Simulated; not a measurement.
Mulliken charges of CH₃AuF₃OP, SMILES `C[O][Au-][P+](F)(F)F` from PBE/def2-TZVPP (PBE0-D4/def2-TZVP geometry).

```tsv
atom	x (Å)	y (Å)	z (Å)	charge (e)
C1	0.595	-2.446	0.112	-0.110
O2	-0.286	-1.564	0.749	-0.460
Au3	-0.394	0.324	0.305	0.088
P4	-0.571	2.422	-0.130	0.701
F5	-1.900	2.957	-0.712	-0.159
F6	-0.375	3.444	1.014	-0.159
F7	0.415	3.006	-1.167	-0.159
H8	0.408	-2.531	-0.968	0.085
H9	1.650	-2.170	0.247	0.085
H10	0.457	-3.442	0.548	0.089
```

Q: By hand: the dipole of these point charges (1 e Å = 4.8032 D).

A: Σ q r = (0.143, 0.513, -0.296) e Å, of length 0.609 e Å = 2.93 D.

Q: How does the dipole of the full density compare? (Best estimate.)

A: The calculation gave: (0.085, 0.451, -0.219) e Å, 2.44 D; the point charges give 1.20 times that, at 6° from its direction.

Point charges leave out the atoms' own dipoles, such as those of lone pairs, and Mulliken's split depends on the basis, so the two needn't agree.

Wall-clock times of runs on this molecule (10 atoms): PBE0-D4/def2-TZVPP single point, 4.5 s; PBE0-D4/def2-TZVP relaxation, 2.5 min; PBE0-D4/def2-TZVP vibrational analysis, 3.6 min. They ran on 4 threads of Arm Neoverse V2. The hosts were shared, and the program was a development build.
